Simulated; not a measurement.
Reactions of CH₈BGeN, SMILES `CN[BH][GeH3]`.

Isolated molecules relaxed with PBE0-D4/def2-TZVP; ΔE leaves out vibrations. CCSD(T)/CBS adds triple-zeta CCSD(T) − MP2 to the extrapolated MP2 energy (def2 sets, frozen cores). This one scheme is used for every species. DFT in def2-TZVPP. For Br, Ge outer-core shells are correlated without core-valence functions, which leaves a few kJ/mol of doubt a bond. Scalar relativity is left out up to krypton. Each species was taken in one conformer, which may not be the lowest.

```csv
reaction,B2PLYP (eV),r2SCAN-D4 (eV),PBE-D4 (eV)
`CN[BH][GeH3]` + `CC(C)F` → `CNBF` + `C[CH](C)[GeH3]`,-1.81,-1.74,-1.65
`CN[BH][GeH3]` + HBr → `CNBBr` + GeH₄,-0.97,-0.95,-0.86
`CN[BH][GeH3]` + `CSS` → `CS[S][GeH3]` + `BNC`,-0.57,-0.55,-0.51
`CN[BH][GeH3]` + ethane → `CC[BH][GeH3]` + CH₃NH₂,1.71,1.67,1.68
`CN[BH][GeH3]` + `CC[Si]O` → `CC[Si]OC` + `N[BH][GeH3]`,0.26,0.26,0.29
`CN[BH][GeH3]` + ethane → `CCBNC` + GeH₄,-0.01,-0.02,0.03
`CN[BH][GeH3]` + `N[SiH](O)O` → `O[SiH](O)[NH][GeH3]` + `BNC`,-0.19,-0.12,-0.03
`CN[BH][GeH3]` + `SS` → `S[S][GeH3]` + `BNC`,-0.57,-0.54,-0.49
`CN[BH][GeH3]` + `C=O` → `O=C[BH][GeH3]` + CH₃NH₂,1.64,1.54,1.53
`CN[BH][GeH3]` + `[OH][Al]([Cl])[Cl]` → `C[O][Al]([Cl])[Cl]` + `N[BH][GeH3]`,0.25,0.26,0.29
```

Give the CCSD(T)/CBS values in the same order. (An estimate is asked.)

The calculation gave: -1.82, -0.90, -0.53, 1.65, 0.30, 0.01, -0.14, -0.51, 1.66, 0.31 eV.

Largest T1 diagnostic: 0.018, for `O=C[BH][GeH3]`.

Wall-clock times of runs on species here (2 to 15 atoms): PBE-D4/def2-TZVPP single point (25 runs), 0.4 to 10 s each on 2 to 4 threads, plus one NVIDIA H100 GPU for one of the runs; PBE0-D4/def2-TZVP vibrational analysis (21 runs), 3.5 s to 12 min each on 2 to 4 threads. They ran on various AMD EPYC, Arm Neoverse and Intel Xeon processors (where recorded). Some hosts and some GPUs were shared, so the times are rough. The program was a development build.
